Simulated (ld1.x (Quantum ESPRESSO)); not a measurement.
**How hard is this Ne TM potential?**

```json
{
  "Element": "Ne",
  "Generator": "ld1.x (Quantum ESPRESSO) 7.5",
  "Type": "norm-conserving Troullier–Martins (Kleinman–Bylander form)",
  "Functional": "PBE",
  "Relativity": "scalar-relativistic",
  "Frozen core": "[He]",
  "Valence charge": "8",
  "Reference configuration": "2s2 2p6",
  "Partial waves": "2p (bound): rc 1.60 bohr; 3d channel at 0.25 Ry: rc 1.35 bohr; 2s (bound): rc 0.55 bohr",
  "Local potential": "the s channel",
  "Core correction": "none"
}
```

The pseudo-atom Hamiltonian at the reference potential is diagonalised in spherical Bessel functions j_l(qr) that vanish at 20 bohr, with q² up to the cutoff. All-electron valence levels (Ry): 2p -0.9800, 2s -2.6757.

Question: How do the lowest levels (Ry) of each channel move with the cutoff, and are there ghosts?

Answer:

| cutoff (Ry) | p #1 | d #1 | d #2 | s #1 | s #2 | f #1 | f #2 | Σ f·Δε (mRy) |
| --- | --- | --- | --- | --- | --- | --- | --- | --- |
| 8 | 0.0178 | 0.0811 | 0.1960 | -2.1595 | 0.0002 | 0.1213 | 0.2669 | 7019.2 |
| 18 | -0.2091 | 0.0811 | 0.1960 | -2.3511 | -0.0034 | 0.1213 | 0.2669 | 5274.6 |
| 35 | -0.8161 | 0.0811 | 0.1960 | -2.3971 | -0.0039 | 0.1213 | 0.2669 | 1540.3 |
| 55 | -0.9716 | 0.0811 | 0.1960 | -2.5306 | -0.0059 | 0.1213 | 0.2669 | 340.5 |
| 90 | -0.9796 | 0.0811 | 0.1960 | -2.6454 | -0.0076 | 0.1213 | 0.2669 | 62.9 |
| 140 | -0.9800 | 0.0811 | 0.1960 | -2.6687 | -0.0080 | 0.1213 | 0.2669 | 13.9 |
| 230 | -0.9800 | 0.0811 | 0.1960 | -2.6718 | -0.0080 | 0.1213 | 0.2669 | 7.5 |
| 400 | -0.9800 | 0.0811 | 0.1960 | -2.6755 | -0.0081 | 0.1213 | 0.2669 | 0.0 |

Result: no extra level below or beside the all-electron valence levels (p, d, s, f tested); 10 mRy is reached at 230 Ry and 1 mRy at over 300 Ry.

Its largest configuration-test error is +4920 meV.

Run time: the calculation behind this needed 1.8 s of wall time on one thread (processor not recorded).
